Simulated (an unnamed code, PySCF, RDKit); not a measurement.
Constitutional and geometric isomers with formula C3H4O. Isolated molecules, 0 K electronic values unless said otherwise. One relaxed conformer stands for each flexible species; it need not be the lowest. Strings in code marks are SMILES.

Quantity: electronic energy of isomers of C3H4O relative to `CC=C=O`, in kJ/mol. Force-field values (RDKit) are differences of steric energies, which aren't made for comparing isomers with other bonds.

Level 1: B3LYP-D3(BJ)/def2-TZVP (PySCF)
Level 2: BLYP/cc-pVTZ // B3LYP-D3(BJ)/def2-TZVP (unnamed code)
Level 3: B3LYP/6-311+G** // B3LYP-D3(BJ)/def2-TZVP (PySCF)
Level 4: MMFF94, relaxed from the DFT geometry (RDKit)

| species | level 1 | level 2 | level 3 | level 4 |
|---|---|---|---|---|
| `C=C=CO` | 116.5 | 113.3 | 113.1 | ? |
| `O=C1CC1` | 93.0 | 99.5 | ? | ? |
| `OC1=CC1` (H–O–C–C torsion 180°) | 195.1 | 199.4 | 193.4 | 124.2 |
| `CC1=CO1` | 297.5 | 291.4 | ? | 233.8 |
| `C#COC` | 186.9 | 186.1 | 186.3 | ? |

Some entries are withheld; supply them.


- `C=C=CO`, level 4: 56.0
- `O=C1CC1`, level 3: 91.9
- `O=C1CC1`, level 4: 94.1
- `CC1=CO1`, level 3: 296.9
- `C#COC`, level 4: 40.93
